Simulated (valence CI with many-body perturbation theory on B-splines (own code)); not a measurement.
# Isoelectronic trend, 72 electrons, Hf to Og46+

Level of theory: configuration interaction combined with many-body perturbation theory (CI+MBPT): four valence electrons over a frozen Dirac-Fock core [Xe] 4f14, radial functions for each j: 9 s, 9 p, 10 d, 8 f, 5 g, 3 h, 1 i, with the one-electron correlation potential Σ1, the two-electron term Σ2, the three-electron term Σ3, Breit, model QED; selected CI, second order for the rest, scaled by the run's own slope (own B-spline code, finite nucleus). Basis and details of the method differ along the sequence, and some ions are missing.

Excitation energies in eV above the lowest level of each ion. Labels name the leading LS component, so a column can jump where levels mix; a blank means that no level of the computed list carries the label, and where several do, the lowest of them is shown. The ionisation energies from NIST are mostly theoretical or semi-empirical. By estimate, terms of the open shell hold to 2 to 4 % up to charges of about 25 and to about 1 % beyond; near the neutral end and where shells cross, configurations can be misplaced by 0.1 to 0.6 eV.

```tsv
Ion	Lowest level	IE (eV)	IE, NIST (eV)	5d4 3P_0	5d4 5D_1	5d4 5D_2	5d4 3F_4	5d4 3F_3	5d4 3H_5	5d4 3G_4
Hf	5d2 6s2 3F_2	6.8932	6.82507							
W2+	5d4 5D_0	25.789	26 ± 0.4	1.258	0.2614	0.5261		2.498	2.072	2.569
Os4+	5d4 5D_0	55.961	55 ± 1.9	2.308	0.5114	0.9721	3.958	4.040	3.117	3.703
Pt6+	5d4 5D_0	92.688	91 ± 2	3.323	0.9234	1.643	5.563	5.430	4.317	5.115
Hg8+	5d4 5D_0	135.2	134 ± 2.2		1.484	2.502	7.507	6.955	5.738	6.699
Pb10+	5d4 3P_0	183.12	182 ± 2.4	0	2.193	3.531	4.154	8.704	7.411	8.515
At13+	5d4 3P_0	264.71	263 ± 3	0	3.539	5.367	5.783	11.83	10.45	11.75
Fr15+	5d4 3P_0	325.39	324 ± 3	0	4.634	6.780	7.048	14.30	12.85	14.28
Ac17+	5d4 3P_0	391.01	390 ± 3	0	5.900	8.347	8.473	17.09	15.59	17.14
Pa19+	5d4 3P_0	461.51	460 ± 4	0	7.345	10.08	10.07	10.89	18.68	20.36
Bk25+	5d4 3P_0	702.02	700 ± 4	0	12.90	16.41	16.07	17.24	30.37	32.40
Es27+	5d4 3P_0	791.8	790 ± 4	0	15.20	18.96	18.52	19.79	35.17	37.32
Md29+	5d4 3P_0	886.37	885 ± 4	0	17.75	21.74	21.22	22.59	40.46	42.74
Lr31+	5d4 3P_0	985.74	985 ± 4	0	20.57	24.79	24.18	25.65	46.30	48.69
Db33+	5d4 3P_0	1089.9	1089 ± 5	0	23.67	28.11	27.42	28.99	52.70	55.20
Bh35+	5d4 3P_0	1198.9	1197 ± 5	0	27.08	31.74	30.97	32.63	59.70	62.32
Mt37+	5d4 3P_0	1312.7	1311 ± 4	0	30.80	35.67	34.84	36.59	67.35	70.08
Rg39+	5d4 3P_0	1431.3		0	34.86	39.95	39.04	40.88	75.66	78.51
Fl42+	5d4 3P_0	1618.2		0	41.63	47.03	46.02	47.99	89.49	92.51
Lv44+	5d4 3P_0	1749		0	46.62	52.22	51.15	53.21	99.67	102.8
Og46+	5d4 3P_0	1884.5		0	52.02	57.82	56.68	58.83	110.7	113.9
```

Task: Does the computed ground configuration or its J change in this range?

Result: Yes, from 5d2 6s2 3F_2 in Hf to 5d4 5D_0 in W2+.

Shares of the ionisation energy in eV, for some of the ions:

| Ion | Σ1 | Σ2 | Σ3 | Breit | QED |
| --- | --- | --- | --- | --- | --- |
| Hf | 0.616 | 0.0483 | -0.0170 | 0.00554 | 0.00862 |
| Os4+ | 1.39 | 0.879 | -0.0140 | -0.00655 | 0.00967 |
| Hg8+ | 1.71 | 1.17 | -0.000874 | -0.0478 | 0.0193 |
| At13+ | 1.95 | 1.35 | 0.0163 | -0.129 | 0.0323 |
| Ac17+ | 2.09 | 1.46 | 0.0196 | -0.221 | 0.0439 |
| Bk25+ | 2.33 | 1.64 | 0.00763 | -0.485 | 0.0706 |
| Md29+ | 2.43 | 1.73 | -0.00321 | -0.663 | 0.0853 |
| Db33+ | 2.53 | 1.82 | -0.0154 | -0.875 | 0.100 |
| Mt37+ | 2.62 | 1.91 | -0.0285 | -1.12 | 0.115 |
| Fl42+ | 2.74 | 2.04 | -0.0448 | -1.48 | 0.131 |
| Og46+ | 2.83 | 2.14 | -0.0582 | -1.82 | 0.139 |

Run times: 21 timed runs behind this needed 1.9 to 18 min of wall time each (median 3.3 min), on one thread of various AMD EPYC, Arm Neoverse and Intel Xeon processors. The hosts were shared with other jobs.
